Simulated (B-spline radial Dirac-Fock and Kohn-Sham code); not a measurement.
X-ray scattering factor of Th⁶³⁺

System: the Th⁶³⁺ ion in the configuration [Ar] 3d9.

Level of theory: relativistic Hartree-Fock (Dirac-Fock) wave functions, averaged over the configuration; a radial atomic solver. f₀ is the Fourier transform of the spherical electron density, S the Waller-Hartree incoherent function, and s = sin θ/λ. The electron scattering factor follows from the Mott-Bethe formula f_e = 0.023934 Å⁻¹·(Z − f₀)/s².

| s (Å⁻¹) | f₀ | S | f_e (Å) |
| --- | --- | --- | --- |
| 0 | 27.000 | 0.000 | – |
| 0.05 | 26.992 | 0.007 | 603.213 |
| 0.1 | 26.968 | 0.027 | 150.860 |
| 0.15 | 26.928 | 0.061 | 67.091 |
| 0.2 | 26.873 | 0.109 | 37.772 |
| 0.25 | 26.802 | 0.169 | 24.201 |
| 0.3 | 26.715 | 0.243 | 16.830 |
| 0.35 | 26.613 | 0.329 | 12.384 |
| 0.4 | 26.496 | 0.429 | 9.499 |
| 0.45 | 26.365 | 0.540 | 7.521 |
| 0.5 | 26.219 | 0.664 | 6.106 |
| 0.6 | 25.885 | 0.945 | 4.263 |
| 0.7 | 25.497 | 1.269 | 3.151 |
| 0.8 | 25.060 | 1.633 | 2.429 |
| 0.9 | 24.577 | 2.032 | 1.933 |
| 1 | 24.053 | 2.463 | 1.578 |
| 1.1 | 23.491 | 2.921 | 1.316 |
| 1.2 | 22.897 | 3.401 | 1.115 |
| 1.4 | 21.629 | 4.413 | 0.835 |
| 1.6 | 20.289 | 5.466 | 0.652 |
| 1.8 | 18.912 | 6.531 | 0.525 |
| 2 | 17.535 | 7.586 | 0.434 |
| 2.5 | 14.270 | 10.071 | 0.290 |
| 3 | 11.500 | 12.239 | 0.209 |
| 3.5 | 9.353 | 14.076 | 0.158 |
| 4 | 7.798 | 15.626 | 0.123 |
| 5 | 5.979 | 18.074 | 0.080 |
| 6 | 5.045 | 19.907 | 0.056 |

f₀ starts at the number of electrons, 27, and has fallen to half at s ≈ 2.64 Å⁻¹. The sum of ⟨r²⟩ over the electrons is 0.4326 bohr². For an ion f_e diverges as s goes to zero, because of the net charge.

Values without a named source are computed, but for edge energies of neutral atoms, which are taken from tables.
